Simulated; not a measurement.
Reactions of `B[CH2][Zn][CH3]`.

Gas-phase electronic energies from the program, PBE0-D4/def2-TZVP geometries. CBS: MP2 limit from def2 TZ/QZ plus the TZ coupled-cluster correction, frozen cores. This one scheme is used for every species, atoms too. DFT in def2-TZVPP. B3LYP here is the variant with VWN-RPA as its local correlation; programs differ in this. Open shells (•) are unrestricted, without spin–orbit coupling. Spin–orbit coupling would lower the free atoms: a little for B, C. Elements past krypton have def2 core potentials. For Se, Te outer-core shells are correlated without core-valence functions, so the limit isn't a true one: a few kJ/mol of doubt a bond, and 10 to 20 or more in all where bonds break to atoms. Scalar relativity is left out up to krypton. One conformer a species, not always the lowest.

```json
{"reaction": "`B[CH2][Zn][CH3]` → `C[B](C)[ZnH]`", "ωB97M-V (kJ/mol)": "40", "HF/CBS(def2) (kJ/mol)": "37", "B2PLYP (kJ/mol)": "47", "B3LYP-D4 (kJ/mol)": "37", "CCSD(T)/CBS(def2) (kJ/mol)": "49"}
{"reaction": "`B[CH2][Zn][CH3]` + `[AlH2][SiH3]` → `B[CH2][Zn][AlH][SiH3]` + CH₄", "ωB97M-V (kJ/mol)": "-53", "HF/CBS(def2) (kJ/mol)": "-61", "B2PLYP (kJ/mol)": "-55", "B3LYP-D4 (kJ/mol)": "-60", "CCSD(T)/CBS(def2) (kJ/mol)": "-55"}
{"reaction": "`B[CH2][Zn][CH3]` + `[OH][AlH][Cl]` → `BC[O][AlH][Cl]` + `[CH3][ZnH]`", "ωB97M-V (kJ/mol)": "134", "HF/CBS(def2) (kJ/mol)": "114", "B2PLYP (kJ/mol)": "139", "B3LYP-D4 (kJ/mol)": "127", "CCSD(T)/CBS(def2) (kJ/mol)": "147"}
{"reaction": "`B[CH2][Zn][CH3]` + `C[SiH2]N` → `BCN[SiH2]C` + `[CH3][ZnH]`", "ωB97M-V (kJ/mol)": "115", "HF/CBS(def2) (kJ/mol)": "101", "B2PLYP (kJ/mol)": "120", "B3LYP-D4 (kJ/mol)": "110", "CCSD(T)/CBS(def2) (kJ/mol)": "124"}
{"reaction": "`B[CH2][Zn][CH3]` + `[SiH3]N[SiH3]` → `[CH3][Zn][N]([SiH3])[SiH3]` + `BC`", "ωB97M-V (kJ/mol)": "-14", "HF/CBS(def2) (kJ/mol)": "-31", "B2PLYP (kJ/mol)": "-17", "B3LYP-D4 (kJ/mol)": "-18", "CCSD(T)/CBS(def2) (kJ/mol)": "-19"}
{"reaction": "`B[CH2][Zn][CH3]` + `N=CO` → `[CH3][Zn][O]C=N` + `BC`", "ωB97M-V (kJ/mol)": "-11", "HF/CBS(def2) (kJ/mol)": "-43", "B2PLYP (kJ/mol)": "-19", "B3LYP-D4 (kJ/mol)": "-19", "CCSD(T)/CBS(def2) (kJ/mol)": "-15"}
{"reaction": "`B[CH2][Zn][CH3]` → B• + 2 C• + 7 H• + Zn (atom)", "ωB97M-V (kJ/mol)": "3744", "HF/CBS(def2) (kJ/mol)": "2865", "B2PLYP (kJ/mol)": "3698", "B3LYP-D4 (kJ/mol)": "3725", "CCSD(T)/CBS(def2) (kJ/mol)": "3720"}
{"reaction": "`B[CH2][Zn][CH3]` + H₂Te → `[CH3][Zn][TeH]` + `BC`", "ωB97M-V (kJ/mol)": "-91", "HF/CBS(def2) (kJ/mol)": "-126", "B2PLYP (kJ/mol)": "-93", "B3LYP-D4 (kJ/mol)": "-94", "CCSD(T)/CBS(def2) (kJ/mol)": "-96"}
{"reaction": "`B[CH2][Zn][CH3]` → `BC[CH2][ZnH]`", "ωB97M-V (kJ/mol)": "99", "HF/CBS(def2) (kJ/mol)": "89", "B2PLYP (kJ/mol)": "105", "B3LYP-D4 (kJ/mol)": "99", "CCSD(T)/CBS(def2) (kJ/mol)": "106"}
{"reaction": "`B[CH2][Zn][CH3]` + `FC(F)(F)[SeH]` → `[CH3][Zn][Se]C(F)(F)F` + `BC`", "ωB97M-V (kJ/mol)": "-89", "HF/CBS(def2) (kJ/mol)": "-119", "B2PLYP (kJ/mol)": "-88", "B3LYP-D4 (kJ/mol)": "-90", "CCSD(T)/CBS(def2) (kJ/mol)": "-91"}
```

Largest T1 diagnostic: 0.017, for Zn (atom).

Wall times of runs on species here (3 to 15 atoms): PBE0-D4/def2-TZVPP single point (20 runs), 0.25 to 14 s each on 2 to 4 threads, plus one NVIDIA H100 GPU for 2 of the runs; B3LYP-D4/def2-TZVPP single point (20 runs), 0.35 to 22 s each on 2 to 4 threads, plus one NVIDIA H100 GPU for 2 of the runs; B97M-V/def2-TZVPP single point (16 runs), 0.9 to 26 s each on 2 to 4 threads, plus one NVIDIA H100 GPU for 2 of the runs; CCSD(T)/def2-TZVPP single point (11 runs), 0.55 s to 18 min each on 2 to 4 threads, plus one NVIDIA H100 GPU for one of the runs; PBE0-D4/def2-TZVP relaxation (20 runs), 0.85 s to 3.2 min each on 2 to 4 threads, plus one NVIDIA H100 GPU for 3 of the runs; PBE0-D4/def2-TZVP vibrational analysis (16 runs), 1.5 s to 3.2 min each on 2 to 4 threads, plus one NVIDIA H100 GPU for 3 of the runs. They ran on various AMD EPYC, Arm Neoverse and Intel Xeon processors (where recorded). Some hosts and some GPUs were shared, and the program was a development build.
